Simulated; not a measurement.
The same group exchange along the group Mg, Zn, Cd.

Isolated molecules relaxed with PBE0-D4/def2-TZVP; ΔE leaves out vibrations. CCSD(T)/CBS is the MP2 limit (def2-TZVPP, def2-QZVPP) plus CCSD(T) − MP2 in def2-TZVPP, frozen cores. This one scheme is used for every species. DFT in def2-TZVPP. Elements past krypton have def2 core potentials. For Cd, Mg outer-core shells are correlated without core-valence functions, which leaves a few kJ/mol of doubt a bond. Scalar relativity is left out up to krypton. One conformer a species, not always the lowest.

```json
{"reaction": "`C[CH2][Mg][Cl]` + `C=CF` → `C[CH2][Mg][F]` + `C=CCl`", "RPA@PBE/def2-TZVPP (kJ/mol)": "8", "B97M-V (kJ/mol)": "17", "ωB97X-V (kJ/mol)": "13", "CCSD(T)/CBS(def2) (kJ/mol)": "4"}
{"reaction": "`C[CH2][Zn][Cl]` + `C=CF` → `C[CH2][Zn][F]` + `C=CCl`", "RPA@PBE/def2-TZVPP (kJ/mol)": "40", "B97M-V (kJ/mol)": "47", "ωB97X-V (kJ/mol)": "47", "CCSD(T)/CBS(def2) (kJ/mol)": "40"}
{"reaction": "`C[CH2][Cd][Cl]` + `C=CF` → `C[CH2][Cd][F]` + `C=CCl`", "RPA@PBE/def2-TZVPP (kJ/mol)": "60", "B97M-V (kJ/mol)": "66", "ωB97X-V (kJ/mol)": "67", "CCSD(T)/CBS(def2) (kJ/mol)": "62"}
```

Largest T1 diagnostic: 0.015, for `C[CH2][Zn][F]`.

Wall times of runs on species here (6 to 9 atoms): PBE0-D4/def2-TZVPP single point (8 runs), 0.6 to 3 s each; PBE0-D4/def2-TZVP vibrational analysis (8 runs), 15 s to 1.8 min each. They ran on 2 to 4 threads of various AMD EPYC, Arm Neoverse and Intel Xeon processors (where recorded). Some hosts were shared, and the program was a development build.
